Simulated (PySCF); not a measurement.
H3As, charge -1, doublet, at the geometry of the source list (a state made from the parent by changing its charge; the spin is typed, not shown lowest); M062X/6-31G, IEF-PCM(dichloromethane) (PySCF).

Input for PySCF:
```python
from pyscf import gto, scf, dft, solvent

mol = gto.M(
    atom='''
As    0.008800   -0.006900    0.656000
H    -0.712800   -0.981800   -0.219600
H    -0.500400    1.109100   -0.200300
H     1.204400   -0.120400   -0.236100
''',
    basis='6-31g',
    charge=-1,
    spin=1,
    verbose=4,
)

mf = dft.UKS(mol)
mf.xc = 'm062x'
mf = mf.PCM()
mf.with_solvent.method = 'IEF-PCM'
mf.with_solvent.eps = 8.93
mf.kernel()
```

It wrote (shortened):

```
PySCF version 2.14.0

[INPUT] verbose = 4
[INPUT] num. atoms = 4
[INPUT] num. electrons = 37
[INPUT] charge = -1
[INPUT] spin (= nelec alpha-beta = 2S) = 1
[INPUT] symmetry False subgroup None
[INPUT] Mole.unit = angstrom
[INPUT] Symbol           X                Y                Z      unit          X                Y                Z       unit  Magmom
[INPUT]  1 As     0.008800000000  -0.006900000000   0.656000000000 AA    0.016629589896  -0.013039110259   1.239660337715 Bohr   0.0
[INPUT]  2 H     -0.712800000000  -0.981800000000  -0.219600000000 AA   -1.346996781590  -1.855333109098  -0.414983856954 Bohr   0.0
[INPUT]  3 H     -0.500400000000   1.109100000000  -0.200300000000 AA   -0.945618952732   2.095895244755  -0.378512142750 Bohr   0.0
[INPUT]  4 H      1.204400000000  -0.120400000000  -0.236100000000 AA    2.275986144426  -0.227523025398  -0.446164338010 Bohr   0.0

nuclear repulsion = 35.774507272645
number of shells = 17
number of NR pGTOs = 102
number of NR cGTOs = 33
basis = 6-31g
ecp = {}

******** <class 'pyscf.solvent._attach_solvent.PCMUKS'> ********
method = PCMUKS
initial guess = minao
damping factor = 0
level_shift factor = 0
DIIS = <class 'pyscf.scf.diis.CDIIS'>
diis_start_cycle = 1
diis_space = 8
diis_damp = 0
SCF conv_tol = 1e-09
SCF conv_tol_grad = None
SCF max_cycles = 50
direct_scf = True
direct_scf_tol = 1e-13
number electrons alpha = 19  beta = 18
XC library pyscf.dft.libxc version 7.1.2
    S. Lehtola, C. Steigemann, M. J. T. Oliveira, and M. A. L. Marques,  SoftwareX 7, 1–5 (2018)
XC functionals = m062x
    Y. Zhao and D. G. Truhlar,  Theor. Chem. Acc. 120, 215 (2008)
    Y. Zhao and D. G. Truhlar,  Theor. Chem. Acc. 120, 215 (2008)
radial grids:
    Treutler-Ahlrichs [JCP 102, 346 (1995); DOI:10.1063/1.469408] (M4) radial grids

becke partition: Becke, JCP 88, 2547 (1988); DOI:10.1063/1.454033
pruning grids: <function nwchem_prune>
grids dens level: 3
symmetrized grids: False
atomic radii adjust function: <function treutler_atomic_radii_adjust>
small_rho_cutoff = 0
******** <class 'pyscf.solvent.pcm.PCM'> (In testing) ********

WARN: PCM is an experimental feature. It is still in testing.
Features and APIs may be changed in the future.

lebedev_order = 29 (302 grids per sphere)
eps = 8.93
frozen = False
Set gradient conv threshold to 3.16228e-05
tot grids = 49848
PCM E_diel = -0.000666859340295719
Solvent Energy = -0.000666859340295719
init E= -2236.3893232259

PCM E_diel = -0.0956299652842254
Solvent Energy = -0.0956299652842254
cycle= 1 E= -2237.23680424116  delta_E= -0.847  |g|= 0.206  |ddm|= 2.95
PCM E_diel = -0.0902208780674552
Solvent Energy = -0.0902208780674552
cycle= 2 E= -2237.25080653166  delta_E= -0.014  |g|= 0.162  |ddm|= 0.666
PCM E_diel = -0.0915358805601297
Solvent Energy = -0.0915358805601297
cycle= 3 E= -2237.25692174042  delta_E= -0.00612  |g|= 0.00995  |ddm|= 0.145
PCM E_diel = -0.0918018778641587
Solvent Energy = -0.0918018778641587
cycle= 4 E= -2237.25703506957  delta_E= -0.000113  |g|= 0.00224  |ddm|= 0.0354
PCM E_diel = -0.0917903914924579
Solvent Energy = -0.0917903914924579
cycle= 5 E= -2237.25704987043  delta_E= -1.48e-05  |g|= 0.000632  |ddm|= 0.027
PCM E_diel = -0.0918042924109556
Solvent Energy = -0.0918042924109556
cycle= 6 E= -2237.25705120687  delta_E= -1.34e-06  |g|= 0.000166  |ddm|= 0.00896
PCM E_diel = -0.0918065383642262
Solvent Energy = -0.0918065383642262
cycle= 7 E= -2237.25705139393  delta_E= -1.87e-07  |g|= 8.25e-05  |ddm|= 0.00413
PCM E_diel = -0.0918070622895863
Solvent Energy = -0.0918070622895863
cycle= 8 E= -2237.25705149456  delta_E= -1.01e-07  |g|= 7.74e-05  |ddm|= 0.00308
PCM E_diel = -0.0918072075583726
Solvent Energy = -0.0918072075583726
cycle= 9 E= -2237.25705157745  delta_E= -8.29e-08  |g|= 7.82e-05  |ddm|= 0.00255
PCM E_diel = -0.0918068349051229
Solvent Energy = -0.0918068349051229
cycle= 10 E= -2237.2570512608  delta_E= 3.17e-07  |g|= 7.38e-05  |ddm|= 0.00999
PCM E_diel = -0.0918055213476015
Solvent Energy = -0.0918055213476015
cycle= 11 E= -2237.2570494544  delta_E= 1.81e-06  |g|= 4.17e-05  |ddm|= 0.081
PCM E_diel = -0.0918060544473564
Solvent Energy = -0.0918060544473564
cycle= 12 E= -2237.25704907518  delta_E= 3.79e-07  |g|= 2.26e-05  |ddm|= 0.0385
PCM E_diel = -0.0918070095758078
Solvent Energy = -0.0918070095758078
cycle= 13 E= -2237.25704899454  delta_E= 8.06e-08  |g|= 5.65e-06  |ddm|= 0.0241
PCM E_diel = -0.0918072123674195
Solvent Energy = -0.0918072123674195
cycle= 14 E= -2237.25704899263  delta_E= 1.91e-09  |g|= 2.08e-06  |ddm|= 0.00417
PCM E_diel = -0.0918073098253813
Solvent Energy = -0.0918073098253813
cycle= 15 E= -2237.25704899265  delta_E= -1.77e-11  |g|= 1.01e-06  |ddm|= 0.000248
PCM E_diel = -0.0918073142364769
Solvent Energy = -0.0918073142364769
Extra cycle  E= -2237.25704899265  delta_E= 1.82e-12  |g|= 6.02e-07  |ddm|= 1.02e-05
converged SCF energy = -2237.25704899265  <S^2> = 0.75191692  2S+1 = 2.001916
```
